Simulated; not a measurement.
Consider the ligand exchange at the Si–C bond: `[SiH3]C[Se][SiH3]` + `NC(O)(F)F` → `OC(F)(F)N[SiH3]` + `C[Se][SiH3]`.

Computed with an electronic-structure code on PBE0-D4/def2-TZVP structures; ΔE is electronic, products minus reactants. CCSD(T)/CBS is the MP2 limit (def2-TZVPP, def2-QZVPP) plus CCSD(T) − MP2 in def2-TZVPP, frozen cores. Functionals use def2-TZVPP. For Se outer-core shells are correlated without core-valence functions, which leaves a few kJ/mol of doubt a bond. Scalar relativity is left out up to krypton. One conformer a species, not always the lowest.

`[SiH3]C[Se][SiH3]`:

Z-matrix (Å, degrees):
```
Si
C 1 1.876
H 1 1.491 2 110.3
H 1 1.484 2 109.2 3 119.8
H 1 1.485 2 109.9 3 -119.9
Se 2 1.973 1 110.7 3 -180.0
H 2 1.091 1 113.1 3 57.4
H 2 1.092 1 111.1 3 -63.5
Si 6 2.270 2 97.9 1 -85.8
H 9 1.483 6 105.5 2 -174.3
H 9 1.485 6 112.7 2 65.8
H 9 1.487 6 109.9 2 -55.2
```

`NC(O)(F)F`:

Cartesian coordinates in Å:
```
N -0.331 0.266 -1.106
C 0.046 -0.329 0.107
O 0.293 0.571 1.104
F -0.930 -1.182 0.507
F 1.153 -1.088 -0.093
H 0.405 0.876 -1.437
H -1.182 0.798 -0.983
H 0.546 0.088 1.900
```

`OC(F)(F)N[SiH3]`:

```xyz
11

O     1.757   -0.490   -1.220
C     0.532    0.012   -0.934
F    -0.463   -0.801   -1.393
F     0.362    1.170   -1.662
N     0.367    0.194    0.429
Si   -1.116   -0.027    1.306
H     1.918   -0.376   -2.164
H     1.193    0.539    0.888
H    -0.806    0.470    2.669
H    -1.520   -1.452    1.370
H    -2.224    0.761    0.711
```

`C[Se][SiH3]`:

Cartesian coordinates in Å:
```
C -1.016 0.150 -1.231
Se -0.862 -1.120 0.252
Si 0.965 -0.181 1.210
H -1.186 1.155 -0.852
H -1.875 -0.168 -1.820
H -0.120 0.119 -1.849
H 1.281 -1.001 2.405
H 0.694 1.225 1.613
H 2.119 -0.179 0.272
```

```
             level  ΔE (kJ/mol)  difference from CCSD(T)/CBS
           ωB97X-V        -53.4                         -3.7
           ωB97M-V        -52.4                         -2.7
            B2PLYP        -55.9                         -6.2
            r2SCAN        -52.6                         -2.9
              PBE0        -48.7                          1.0
    MP2/def2-TZVPP        -51.4                         -1.7
SCS-MP2/def2-TZVPP        -54.2                         -4.5
     HF/def2-QZVPP        -64.1                        -14.4
    MP2/def2-QZVPP        -51.5                         -1.8
    CCSD/CBS(def2)        -51.7                         -2.0
       CCSD(T)/CBS        -49.7                            0
```

Largest T1 diagnostic among the species: 0.011.

The D4 term adds +4.6 kJ/mol with B3LYP and +2.5 kJ/mol with PBE0; it sums over pairs of atoms, weighted by their polarisabilities, and B3LYP, whose exchange is more repulsive, gets the larger term. In def2-TZVPP, CCSD(T) changes the Hartree–Fock value by +12.9 kJ/mol (the triples alone add +2.0 kJ/mol) and MP2 changes it by +11.7 kJ/mol.

B3LYP here is the variant with VWN-RPA as its local correlation; programs differ in this.

CCSD(T)/CBS has its own doubt, a few kJ/mol and more with outer-core shells, so smaller differences from it don't rank the levels.

Wall times of runs on species here (8 to 12 atoms): PBE0-D4/def2-TZVPP single point (4 runs), 1.9 to 7 s each on 2 to 4 threads; wB97X-V/def2-TZVPP single point (4 runs), 4.3 to 18 s each on 2 to 4 threads; B97M-V/def2-TZVPP single point (2 runs), 8.5 to 22 s each on 2 threads; PBE0-D4/def2-TZVP relaxation (4 runs), 24 to 36 s each on 2 to 4 threads; CCSD(T)/def2-TZVPP single point (4 runs), 2 to 3.4 min each on 2 to 4 threads; PBE0-D4/def2-TZVP vibrational analysis (2 runs), 1.8 to 4 min each on 2 threads. They ran on various AMD EPYC, Arm Neoverse and Intel Xeon processors (where recorded). Some hosts were shared with other jobs. The program was a development build.
